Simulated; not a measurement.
Reactions of C₂H₈GeO, SMILES `C[CH](O)[GeH3]`.

Calculated with an electronic-structure code (gas phase, PBE0-D4/def2-TZVP geometries, no zero-point term in ΔE). CCSD(T)/CBS adds triple-zeta CCSD(T) − MP2 to the extrapolated MP2 energy (def2 sets, frozen cores). This one scheme is used for every species, atoms too. For atomizations the MP2-based limit and the directly extrapolated one differ by several kJ/mol either way, and by 10 to 25 for some Ge, Se and Sn compounds, so smaller differences from it don't rank the levels. Functionals use def2-TZVPP. No spin–orbit coupling; open shells (•) take unrestricted orbitals. Spin–orbit coupling would lower the free atoms: a little for C, O; clearly for Ge. For Ge outer-core shells are correlated without core-valence functions, so the limit isn't a true one: a few kJ/mol of doubt a bond, and 10 to 20 or more in all where bonds break to atoms. Scalar relativity is left out up to krypton. One conformer a species, not always the lowest.

| reaction | CCSD(T)/CBS(def2) (kJ/mol) |
| --- | --- |
| `C[CH](O)[GeH3]` → `CO[CH2][GeH3]` | 49 |
| `C[CH](O)[GeH3]` + NH₃ → `N[CH](O)[GeH3]` + CH₄ | 31 |
| `C[CH](O)[GeH3]` + `[SiH3][SiH2]S` → `[SiH3][SiH2][S][GeH3]` + `CCO` | -79 |
| `C[CH](O)[GeH3]` + `CCC` → `CC(C)C(C)O` + GeH₄ | -7 |
| `C[CH](O)[GeH3]` + `N=C(N)Cl` → `C/N=C(/N)Cl` + `O[CH2][GeH3]` | 37 |
| `C[CH](O)[GeH3]` → 2 C• + Ge• + 8 H• + O• | 4138 |
| `C[CH](O)[GeH3]` + `OC(O)F` → `OC(F)[O][GeH3]` + `CCO` | -58 |
| `C[CH](O)[GeH3]` + H–F → `O[CH](F)[GeH3]` + CH₄ | ? |
| `C[CH](O)[GeH3]` + `CNc1ccccc1` → `C[N]([GeH3])c1ccccc1` + `CCO` | ? |
| `C[CH](O)[GeH3]` + H–F → `C[CH](F)[GeH3]` + H₂O | ? |

**Question.** Fill in the missing values. (Best estimate.)

**Answer.** The calculation gave: `C[CH](O)[GeH3]` + H–F → `O[CH](F)[GeH3]` + CH₄: +21.2 kJ/mol; `C[CH](O)[GeH3]` + `CNc1ccccc1` → `C[N]([GeH3])c1ccccc1` + `CCO`: -29.6 kJ/mol; `C[CH](O)[GeH3]` + H–F → `C[CH](F)[GeH3]` + H₂O: -2.1 kJ/mol.

Largest T1 diagnostic: 0.013, for `N=C(N)Cl`.

Wall times of runs on species here (2 to 20 atoms): PBE0-D4/def2-TZVPP single point (22 runs), 0.15 to 5.5 s each on 2 to 4 threads, plus one NVIDIA H100 GPU for 3 of the runs; PBE0-D4/def2-TZVP vibrational analysis (16 runs), 0.8 s to 2.6 min each on 2 to 4 threads. They ran on various AMD EPYC, Arm Neoverse and Intel Xeon processors (where recorded). Some hosts and some GPUs were shared with other jobs. The program was a development build.
